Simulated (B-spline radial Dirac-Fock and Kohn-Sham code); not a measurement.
These are calculated numbers from a radial finite-basis atomic code; the model is independent-particle photoionisation in a Dirac-Hartree-Slater potential with a Latter tail, all multipoles, thresholds from Dirac-Fock ΔSCF. Kinetic energies are from the vacuum level. Open shells are spread statistically over j, without multiplet splitting. Without correlation, outer binding energies are uncertain by a few eV, most for open f shells.

Question: A free atom or ion in its tabulated ground configuration is ionised with Ag Lα (2984.4 eV) photons and gives these photoelectron lines. Identify it and assign the lines.

| kinetic energy (eV) | relative cross section |
| --- | --- |
| 143.3 | 18.5 |
| 477.4 | 45.3 |
| 908.1 | 71.3 |
| 979.1 | 100.0 |
| 2277.1 | 4.3 |
| 2386.8 | 5.4 |
| 2465.4 | 11.3 |
| 2645.5 | 10.9 |
| 2660.0 | 15.2 |
| 2848.5 | 0.88 |
| 2884.9 | 0.92 |
| 2889.7 | 3.3 |
| 2892.4 | 4.1 |
| 2897.3 | 1.8 |
| 2943.6 | 0.52 |
| 2944.8 | 0.71 |

Answer: Os³⁺, [Xe] 4f14 5d5. Binding energies are hν less the kinetic energy: 3p1/2 2841.1 eV, 3p3/2 2507.0 eV, 3d3/2 2076.3 eV, 3d5/2 2005.3 eV, 4s 707.3 eV, 4p1/2 597.6 eV, 4p3/2 519.0 eV, 4d3/2 338.9 eV, 4d5/2 324.4 eV, 5s 135.9 eV, 5p1/2 99.52 eV, 4f5/2 94.71 eV, 4f7/2 92.03 eV, 5p3/2 87.07 eV, 5d3/2 40.75 eV, 5d5/2 39.56 eV.

Question: A free atom or ion in its tabulated ground configuration is ionised with 1340 eV photons and gives these photoelectron lines. Identify it and assign the lines.

```
kinetic energy (eV)  relative cross section
              73.86                    32.8
              526.8                    77.4
              550.8                   100.0
              704.4                     1.4
              799.8                    0.93
              932.8                     5.5
             1073.2                     5.9
             1092.9                     9.2
             1224.7                    0.22
             1250.1                     1.0
             1254.3                     8.5
             1257.5                    10.7
```

Answer: Db⁵⁺, [Rn] 5f14. Binding energies are hν less the kinetic energy: 4d5/2 1266.1 eV, 4f5/2 813.2 eV, 4f7/2 789.2 eV, 5s 635.6 eV, 5p1/2 540.2 eV, 5p3/2 407.2 eV, 5d3/2 266.8 eV, 5d5/2 247.1 eV, 6p1/2 115.3 eV, 6p3/2 89.94 eV, 5f5/2 85.75 eV, 5f7/2 82.49 eV.

Question: A free atom or ion in its tabulated ground configuration is ionised with 7850 eV photons and gives these photoelectron lines. Identify it and assign the lines.

```tsv
kinetic energy (eV)	relative cross section
193.6	57.9
833.9	100.0
6004.0	8.2
6193.2	8.8
6326.0	15.2
6649.4	5.5
6677.5	7.4
7438.7	2.0
7513.2	1.9
7542.5	3.3
7666.7	1.0
7671.9	1.4
7790.7	0.29
7795.0	0.49
```

Answer: Eu³⁺, [Xe] 4f6. Binding energies are hν less the kinetic energy: 2p1/2 7656.4 eV, 2p3/2 7016.1 eV, 3s 1846.0 eV, 3p1/2 1656.8 eV, 3p3/2 1524.0 eV, 3d3/2 1200.6 eV, 3d5/2 1172.5 eV, 4s 411.3 eV, 4p1/2 336.8 eV, 4p3/2 307.5 eV, 4d3/2 183.3 eV, 4d5/2 178.1 eV, 5p1/2 59.25 eV, 5p3/2 54.98 eV.

Question: A free atom or ion in its tabulated ground configuration is ionised with 6810 eV photons and gives these photoelectron lines. Identify it and assign the lines.

```tsv
kinetic energy (eV)	relative cross section
4579.2	86.1
4793.2	55.6
4860.5	100.0
6440.2	14.6
6518.7	7.8
6529.3	14.0
6667.0	1.3
6668.7	1.9
6759.3	2.1
6781.5	0.91
6782.7	1.6
6805.3	0.17
```

Answer: Sr, [Kr] 5s2. Binding energies are hν less the kinetic energy: 2s 2230.8 eV, 2p1/2 2016.8 eV, 2p3/2 1949.5 eV, 3s 369.8 eV, 3p1/2 291.3 eV, 3p3/2 280.7 eV, 3d3/2 143.0 eV, 3d5/2 141.3 eV, 4s 50.74 eV, 4p1/2 28.51 eV, 4p3/2 27.33 eV, 5s 4.75 eV.

Cost: one of the runs behind this needed 3.4 s (wall time) on one thread of Intel Xeon 6975P-C (Granite Rapids). The host was shared, so the time is rough.
